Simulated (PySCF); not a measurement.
**MP2, SCS-MP2 and SOS-MP2 from spin components**

System: ammonia (H3N), singlet, geometry from GFN2-xTB. Level: MP2/aug-cc-pVDZ (PySCF). Sums are taken with unrounded values, so a last digit can differ.

Here is a job for PySCF.
```python
from pyscf import gto, scf, mp

mol = gto.M(
    atom='''
N    -0.000889    0.002201    0.110024
H     0.015877    0.938466   -0.275490
H     0.812490   -0.488757   -0.240501
H    -0.822147   -0.465118   -0.254176
''',
    basis='aug-cc-pvdz',
    charge=0,
    spin=0,
    verbose=4,
)

mf = scf.RHF(mol)
mf.kernel()

pt = mp.MP2(mf)
pt.kernel()
print('E(MP2) = %.10f' % pt.e_tot)
```

It gave an SCF energy of -56.205375 Eh, a same-spin correlation energy of -0.047056 Eh and an opposite-spin one of -0.155103 Eh.

Task: Work out the MP2, SCS-MP2 (6/5 and 1/3) and SOS-MP2 (1.3 and 0) correlation and total energies.

Result: MP2: -0.155103 + (-0.047056) = -0.202159 Eh, total -56.407534 Eh, as the program printed. SCS-MP2: 1.2 × (-0.155103) + (-0.047056)/3 = -0.201809 Eh, total -56.407184 Eh. SOS-MP2: 1.3 × (-0.155103) = -0.201633 Eh, total -56.407008 Eh. Opposite spins carry 77 % of the MP2 correlation; same-spin pairs are already kept apart by exchange.
